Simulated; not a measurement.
Ra+, configuration [Rn] 5f0.5 7p0.5 (fractional occupations, a model configuration). Method: Dirac Kohn-Sham, PBE, spin-unpolarised, spherical densities, point nucleus; open shells fill j = l - 1/2 first; computed with a radial shooting solver on a logarithmic mesh with Libxc functionals.

Normalised radial functions P(r) = r R(r) (large component), r in bohr:

r	6p3/2
0.0009338	0.0008
0.001296	0.0015
0.001814	0.0027
0.002518	0.0049
0.003524	0.0088
0.004891	0.0153
0.00679	0.0261
0.009502	0.0436
0.01319	0.0681
0.01846	0.0994
0.02562	0.1279
0.03557	0.1349
0.04977	0.0901
0.0691	-0.0197
0.09669	-0.1530
0.1342	-0.1759
0.1863	0.0031
0.2607	0.2419
0.3619	0.1850
0.5065	-0.2029
0.7031	-0.4062
0.976	-0.0577
1.366	0.5423
1.896	0.7988
2.653	0.5974
3.683	0.2651
5.113	0.0673
7.154	0.0079
9.932	0.0004
13.9	0.0000
19.29	0.0000

6p3/2: eigenvalue -20.683 eV, 4 radial nodes at r = 0.0658, 0.186, 0.431, 1.01 bohr, <r> = 2.17 bohr, 90 % of the charge inside 3.14 bohr.

Timing: the run behind this took 0.24 s of wall time on one thread (processor not recorded).
